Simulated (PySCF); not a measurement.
Zero-point energy (kcal/mol) of eight silicon and germanium compounds: PBE-D3(BJ) beside PBE0-D3(BJ), computed with PySCF for isolated molecules in the bases named; differences from unrounded values. The eight are the first of their class met in an unordered collection, after screening for sound electronic states; none was chosen by its value. Each level has its own optimised geometry.

```csv
molecule,basis,PBE0-D3(BJ),PBE-D3(BJ),difference
"GeH₄O₂S₂, SMILES [OH][Ge]([OH])([SH])[SH]",def2-SVP,29.38,28.18,-1.20
"CH4ClNOSi2, SMILES [Si@H]1([SiH2]N=CO1)Cl",def2-SVP,34.38,[?],[?]
"Ge(H)(Me)2(OH) (C2H8GeO), SMILES [CH3][GeH]([CH3])[OH]",def2-SVP,59.29,57.35,-1.94
"FH6NOSi2, SMILES N[SiH2]O[SiH2]F",def2-SVP,43.39,[?],[?]
"FH₅OSi₃, SMILES F[SiH]1[SiH2]O[SiH2]1",def2-SVP,32.28,31.04,-1.24
"Si(Me)(OH)(NH2)2 (CH₈N₂OSi), SMILES C[Si](N)(N)O",def2-SVP,65.40,[?],[?]
"C₂H₆F₂Si, SMILES C[Si@H](F)CF",def2-SVP,49.20,47.55,-1.65
"C3H5NOSi, SMILES O[Si@@H]1C=CC=N1",def2-SVP,48.66,46.84,-1.82
```

Problem. Some entries are withheld; supply them. (The exact figures need the calculation; the answer reports its results.)

Solution. 
- FH6NOSi2, SMILES N[SiH2]O[SiH2]F, PBE-D3(BJ): 41.96
- FH6NOSi2, SMILES N[SiH2]O[SiH2]F, difference: -1.44
- Si(Me)(OH)(NH2)2 (CH₈N₂OSi), SMILES C[Si](N)(N)O, PBE-D3(BJ): 63.32
- Si(Me)(OH)(NH2)2 (CH₈N₂OSi), SMILES C[Si](N)(N)O, difference: -2.08
- CH4ClNOSi2, SMILES [Si@H]1([SiH2]N=CO1)Cl, PBE-D3(BJ): 32.97
- CH4ClNOSi2, SMILES [Si@H]1([SiH2]N=CO1)Cl, difference: -1.40

PBE-D3(BJ) lies below PBE0-D3(BJ) in 8 and above it in 0 of the eight; the mean signed difference is -1.60 and the largest -2.08 kcal/mol.
